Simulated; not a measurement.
Reaction (formal exchange of groups at the Al–C bond): `N=[CH][AlH2]` + `C[CH2][AlH][SiH3]` → `C[CH]([AlH2])[AlH][SiH3]` + `C=N`

Isolated molecules relaxed with PBE0-D4/def2-TZVP; ΔE leaves out vibrations. CCSD(T)/CBS is the MP2 limit (def2-TZVPP, def2-QZVPP) plus CCSD(T) − MP2 in def2-TZVPP, frozen cores. This one scheme is used for every species. Functionals use def2-TZVPP. Each species was taken in one conformer, which may not be the lowest.

```json
{"level": "PBE-D4", "ΔE (eV)": "-0.28"}
{"level": "PBE0", "ΔE (eV)": "-0.25"}
{"level": "CCSD(T)/def2-TZVPP", "ΔE (eV)": "-0.27"}
{"level": "MP2/def2-QZVPP", "ΔE (eV)": "-0.30"}
```

Question: What does CCSD(T)/CBS give? (Best estimate.)

Answer: The calculation gave: -0.27 eV. The listed levels differ from it by -0.01, 0.02, 0.00, -0.03 eV.

Largest T1 diagnostic among the species: 0.012.

In def2-TZVPP, CCSD(T) changes the Hartree–Fock value by −0.14 eV (the triples alone add −0.03 eV) and MP2 changes it by −0.17 eV. The D4 term adds −0.06 eV with B3LYP and −0.04 eV with PBE0; it sums over pairs of atoms, weighted by their polarisabilities, and B3LYP, whose exchange is more repulsive, gets the larger term.

B3LYP here is the variant with VWN-RPA as its local correlation; programs differ in this.

CCSD(T)/CBS has its own doubt, a few kJ/mol and more with outer-core shells, so smaller differences from it don't rank the levels.

Wall-clock times of runs on species here (5 to 15 atoms): PBE-D4/def2-TZVPP single point (4 runs), 1.2 to 6.5 s each; CCSD(T)/def2-TZVPP single point (4 runs), 2.5 s to 23 min each. They ran on 2 to 4 threads of various Arm Neoverse processors (where recorded). Some hosts were shared, so the times are rough. The program was a development build.
